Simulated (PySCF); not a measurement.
## Assignment exercise: C$_{4}$H$_{8}$BBr

Molfile (atoms numbered from 1):
```
C4H8BBr
     RDKit          3D

 14 14  0  0  0  0  0  0  0  0999 V2000
   -3.1283    1.0563    1.5897 Br  0  0  0  0  0  0  0  0  0  0  0  0
   -2.4083    0.3812   -0.0483 B   0  0  0  0  0  0  0  0  0  0  0  0
   -0.8867    0.3962   -0.3437 C   0  0  0  0  0  0  0  0  0  0  0  0
   -0.2206   -1.0106   -0.1306 C   0  0  0  0  0  0  0  0  0  0  0  0
    1.0322   -0.2840    0.3899 C   0  0  0  0  0  0  0  0  0  0  0  0
    0.1863    0.9843    0.5955 C   0  0  0  0  0  0  0  0  0  0  0  0
   -3.2058   -0.1243   -0.7998 H   0  0  0  0  0  0  0  0  0  0  0  0
   -0.7173    0.7019   -1.3910 H   0  0  0  0  0  0  0  0  0  0  0  0
   -0.1232   -1.6579   -1.0148 H   0  0  0  0  0  0  0  0  0  0  0  0
   -0.7183   -1.5870    0.6658 H   0  0  0  0  0  0  0  0  0  0  0  0
    1.7745   -0.1500   -0.4125 H   0  0  0  0  0  0  0  0  0  0  0  0
    1.5419   -0.7141    1.2652 H   0  0  0  0  0  0  0  0  0  0  0  0
    0.6315    1.9483    0.3080 H   0  0  0  0  0  0  0  0  0  0  0  0
   -0.1905    1.0735    1.6264 H   0  0  0  0  0  0  0  0  0  0  0  0
  1  2  1  0
  2  3  1  0
  3  4  1  0
  4  5  1  0
  5  6  1  0
  6  3  1  0
  2  7  1  0
  3  8  1  0
  4  9  1  0
  4 10  1  0
  5 11  1  0
  5 12  1  0
  6 13  1  0
  6 14  1  0
M  END
```

Level of theory: structure optimised with PBE0-D3(BJ)/def2-SVP, J couplings at B3LYP/pcJ-1 (pcSseg-1 on Br) (spin–dipole term only in couplings to heteroatoms), σ from GIAO-PBE0/pcSseg-1, in PySCF 2.14.0 with density-fitted response routines (equivalent nuclei averaged, isolated molecule, relativity neglected, single conformer).

Shifts are taken against calculated references (same method and geometry level): TMS for ¹³C (σ = 184.41 ppm), ¹H (σ = 31.27 ppm).

(1) Assign these signals to the numbered atoms. ¹³C{¹H} NMR (computed): δ 37.5, 24.9, 22.3.

(2) Assign these signals to the numbered atoms. ¹H NMR (300 MHz, computed): δ 7.28 (br, 1H), 2.86 (m, 1H), 2.21 (m, 2H), 2.20 (m, 1H), 1.84 (m, 2H), 1.74 (m, 1H).

Answers

(1) 
```tsv
δ (ppm)	atoms	environment	reason
37.5	C3	sp3 CH bonded to B	–
24.9	C4/C6	sp3 CH2 in a ring	saturated and bonded to C and H only
22.3	C5	sp3 CH2 in a ring	–
```

(2) 
| δ (ppm) | atoms | environment | reason |
| --- | --- | --- | --- |
| 7.28 | H7 | hydrogen on a boron bonded to C, Br | – |
| 2.86 | H8 | hydrogen on an sp3 CH bonded to B | – |
| 2.21 | H10/H14 | hydrogen on an sp3 CH2 in a ring | – |
| 2.20 | H11 | hydrogen on an sp3 CH2 in a ring | – |
| 1.84 | H9/H13 | hydrogen on an sp3 CH2 in a ring | – |
| 1.74 | H12 | hydrogen on an sp3 CH2 in a ring | far from electronegative atoms and π systems |

H10/H14 and H11; H9/H13 and H12 lie closer than the usual error of such a calculation, so a measured spectrum could show them in the other order.

Relativistic effects, spin–orbit coupling among them, are left out; they matter for Br and for the light atoms bonded to it. Hydrogens on boron are broadened and split by ¹¹B (spin 3/2, 80 %) and 10B (spin 3). A carbon bonded to boron is broadened by the quadrupolar boron nucleus and is often missing from a measured spectrum. Splittings below 1 Hz are ignored in the labels, and close J values are merged. Couplings among chemically equivalent protons are left out too, so labels in AA′BB′ or AA′XX′ sets are apparent multiplicities. Unscaled 3J(H,H) at this level run about 10 % above measured values. Shifts are as computed. Against solution values, carbons near 30 ppm lie about +2 ppm off and those near 130 ppm about +5 ppm. Of 1309 compounds with measured shifts, 239 miss one by over three times the rms of a fit or turn the order of signals round; such compounds aren't used in these exercises. 3J across rotatable bonds or in flexible rings reflects this conformer alone.

Timing: of two timed runs behind this (inputs of 14 atoms), the shorter needed 18 s of wall time and the longer 57 s, on one thread of Arm Neoverse V1. Among them: PBE0/pcSseg-1 NMR shielding, 18 s. The hosts were shared with other jobs, which can slow a run.
